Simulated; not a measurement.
The numbers below are computed, except where a source is named.
All-electron atom: the americium ion Am+ in [Rn] 5f7 7s1 (the NIST ground configuration).

Level of theory: scalar-relativistic Kohn-Sham, BLYP, spin-polarised, spherical densities, finite nucleus; open shells are filled with parallel spins first (spin-orbit coupling, left out, can overturn this in heavy ions); Fermi nuclear charge, rms radius 5.9048 fm (a radial shooting solver on a logarithmic mesh with Libxc functionals).

Energy parts (eV):
part                       energy
total                  -826338.94
kinetic                 983935.31
electron-nucleus      -2102410.46
Hartree                 305784.96
exchange-correlation    -13648.75

Orbitals (lengths in bohr, moments of r in powers of bohr):
| orbital | occ. | eigenvalue (eV) | <r^4> |
|---|---|---|---|
| 1s up | 1 | -125415.2 | 1.649e-07 |
| 1s down | 1 | -125415.2 | 1.649e-07 |
| 2s up | 1 | -23747.64 | 0.00002222 |
| 2s down | 1 | -23747.61 | 0.00002222 |
| 2p up | 3 | -19517.14 | 0.00002088 |
| 2p down | 3 | -19517.12 | 0.00002088 |
| 3s up | 1 | -6061.516 | 0.0007821 |
| 3s down | 1 | -6060.794 | 0.0007819 |
| 3p up | 3 | -4895.668 | 0.0009549 |
| 3p down | 3 | -4894.912 | 0.0009548 |
| 3d up | 5 | -3930.000 | 0.0007404 |
| 3d down | 5 | -3929.407 | 0.0007402 |
| 4s up | 1 | -1576.194 | 0.01554 |
| 4s down | 1 | -1575.717 | 0.01554 |
| 4p up | 3 | -1195.621 | 0.02191 |
| 4p down | 3 | -1195.222 | 0.02190 |
| 4d up | 5 | -828.7424 | 0.02726 |
| 4d down | 5 | -828.3021 | 0.02722 |
| 4f up | 7 | -446.2692 | 0.02982 |
| 4f down | 7 | -445.5716 | 0.02970 |
| 5s up | 1 | -358.8109 | 0.2699 |
| 5s down | 1 | -356.4936 | 0.2671 |
| 5p up | 3 | -239.4707 | 0.4498 |
| 5p down | 3 | -236.4457 | 0.4445 |
| 5d up | 5 | -118.1790 | 0.9052 |
| 5d down | 5 | -114.5081 | 0.8979 |
| 5f up | 7 | -9.7142 | 12.07 |
| 5f down | 0 | -6.1615 | 21.05 |
| 6s up | 1 | -57.9571 | 6.585 |
| 6s down | 1 | -54.3938 | 6.912 |
| 6p up | 3 | -29.8478 | 17.42 |
| 6p down | 3 | -27.1594 | 19.17 |
| 7s up | 1 | -9.3711 | 334.8 |
| 7s down | 0 | -8.4205 | 383.5 |

The highest occupied level is 7s up at -9.371 eV. The spin density at the nucleus is 198.4 e/bohr^3 (1s 0.7, 2s -2.3, 3s -18.8, 4s 18.2, 5s -75.3, 6s 56.6, 7s 219.3). For comparison, the ionisation energy in NIST's Atomic Spectra Database is 11.7 eV (semi-empirical). In exact Kohn-Sham theory the highest level is minus the ionisation energy, but local and semilocal functionals leave it too shallow, through self-interaction and a potential that decays too fast; potentials with the right tail come closer. Spin moment in Bohr magnetons: 8. Summed over all electrons, <r^2> = 72.12 bohr^2, which gives a Langevin (diamagnetic) susceptibility term of -57.1 x 10^-6 cm^3/mol. The electron density at the nucleus is 8.756e+06 e/bohr^3 (large components only). The density falls to 0.001 e/bohr^3 at r = 4.50 bohr.

Time and hardware: the run behind this took 0.28 s of wall time on one thread (processor not recorded).
